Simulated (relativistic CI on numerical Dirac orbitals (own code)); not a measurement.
## Radial parameters of At⁷¹⁺

Calculated at this level of theory: Dirac-Coulomb-Breit CI, separate exchange-only KLI orbitals for each configuration, a model potential for QED, unscaled Slater integrals (own radial code, finite nucleus).

Slater integrals F^k, G^k are unscaled and averaged over j, outside the closed core [Ne]; ζ comes from projecting the Hamiltonian with its Breit term on Σ l·s of the shell.

- 3s2 3p2: F^2(3p,3p) = 635470, ζ(3p) = 3.8e+06 cm⁻¹; <r>(3p) = 0.1521, <r^2>(3p) = 0.0269 (bohr units).
- 3s2 3p 3d: ζ(3p) = 3.7983e+06, F^2(3p,3d) = 644270, G^1(3p,3d) = 665000, G^3(3p,3d) = 449670, ζ(3d) = 498540 cm⁻¹; <r>(3p) = 0.1522, <r^2>(3p) = 0.02693, <r>(3d) = 0.1357, <r^2>(3d) = 0.02123 (bohr units).
- 3s 3p3: F^2(3p,3p) = 635330, G^1(3s,3p) = 814460, ζ(3p) = 3.8001e+06 cm⁻¹; <r>(3s) = 0.1534, <r^2>(3s) = 0.02698, <r>(3p) = 0.1521, <r^2>(3p) = 0.02691 (bohr units).

Averages of the first 10 configurations, taken without configuration mixing, which lowers the lowest level and can move excited configurations by several eV; other configurations of the list can lie among them:

```
Configuration  Parity  States  Average energy above the lowest level (eV)
      3s2 3p2    even      15                                       939.9
    3s2 3p 3d     odd      60                                      1541.5
       3s 3p3     odd      40                                      1632.5
      3s2 3d2    even      45                                      2154.0
          3p4    even      15                                      2353.3
    3s 3p2 3d    even     300                                      2221.9
      3p2 3d2    even     675                                      3518.5
    3s 3p 3d2     odd     540                                      2822.1
       3p3 3d     odd     200                                      2930.5
    3s2 3d 4s    even      20                                      5291.6
```

The calculation behind this took 1.1 s of wall time on one thread (processor not recorded).
